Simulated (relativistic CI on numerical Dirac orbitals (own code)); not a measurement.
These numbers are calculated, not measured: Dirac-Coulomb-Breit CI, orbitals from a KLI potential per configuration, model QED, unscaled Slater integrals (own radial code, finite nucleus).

Configurations in the expansion (outside the closed core [Ar] 3d10): 4s2.4p6.4d10.4f11, 4s2.4p6.4d9.4f12, 4s2.4p6.4d10.4f10.5s, 4s2.4p6.4d8.4f13, 4s2.4p6.4d10.4f9.5s2, 4s2.4p5.4d10.4f12, 4s2.4p6.4d10.4f10.5p, 4s2.4p6.4d10.4f9.5s.5p, 4s2.4p6.4d9.4f11.5s, 4s2.4p6.4d10.4f10.5d, 4s2.4p4.4d10.4f13, 4s2.4p6.4d9.4f10.5s2, 4s2.4p6.4d10.4f9.5p2, 4s.4p6.4d10.4f12, 4s2.4p5.4d9.4f13, 4s2.4p6.4d10.4f10.6s, 4p6.4d10.4f13, 4s.4p6.4d9.4f13, 4s.4p5.4d10.4f13, 4s.4p6.4d10.4f11.5s, 4p6.4d10.4f12.5s, 4p6.4d10.4f12.5p. Levels of other configurations are missing.

At this charge energies of transitions that change n are usually good to better than 1 %, and those within a shell (Δn = 0) to a few per cent.

Outline of the computed level scheme of Sg L. Lowest level of each configuration: 4s2.4p6.4d10.4f11 4I°_15/2 at 0.000 eV; 4s2.4p6.4d10.4f10.5s 6I_17/2 at 402.997 eV.

LS names give the leading component of a level, which can be under half, so a name can repeat, a term be missing and a line seem to break the LS rules.

Run time: the calculation behind this took 17 s of wall time on one thread (processor not recorded).
